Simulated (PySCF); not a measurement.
Si(H)(Cl)(Me)2 (C2H7ClSi), SMILES Cl[SiH](C)C.

Geometry: B3LYP-D3(BJ)/def2-SVP.

Two levels are set side by side: TDA-PBE/def2-SVPD (PySCF) and TDA-PBE0/def2-SVPD (PySCF). Vertical, same geometry. The lowest singlet is HOMO→LUMO 85 %, HOMO→LUMO+1 14 % with PBE and HOMO→LUMO+1 74 %, HOMO→LUMO 24 % with the other functional; states are paired by order. Differences are taken from unrounded values.

| quantity | TDA-PBE |
|---|---|
| lowest singlet excitation (eV) | 7.05 |
| lowest triplet excitation (TDA) (eV) | 6.74 |
| first bright state (f over 0.05) (eV) | 7.18 |
| its oscillator strength | 0.06 |

**Question.** These are the TDA-PBE values. What does TDA-PBE0 give? (Estimate from the structure and the level; the computed values follow.)

**Answer.** 
```json
[
 {"quantity": "lowest singlet excitation (eV)", "TDA-PBE0": "7.72", "TDA-PBE minus TDA-PBE0": "-0.67"},
 {"quantity": "lowest triplet excitation (TDA) (eV)", "TDA-PBE0": "7.25", "TDA-PBE minus TDA-PBE0": "-0.51"},
 {"quantity": "first bright state (f over 0.05) (eV)", "TDA-PBE0": "8.00", "TDA-PBE minus TDA-PBE0": "-0.82"},
 {"quantity": "its oscillator strength", "TDA-PBE0": "0.08", "TDA-PBE minus TDA-PBE0": "-0.03"}
]
```

Functionals without exact exchange tend to place singlet excitations lower, as here. Differences between two approximate levels are no errors against the true value.

Rough cost on one machine, each run with all the roots and properties that it gave: TDA-PBE0 against TDA-PBE about 3 times.
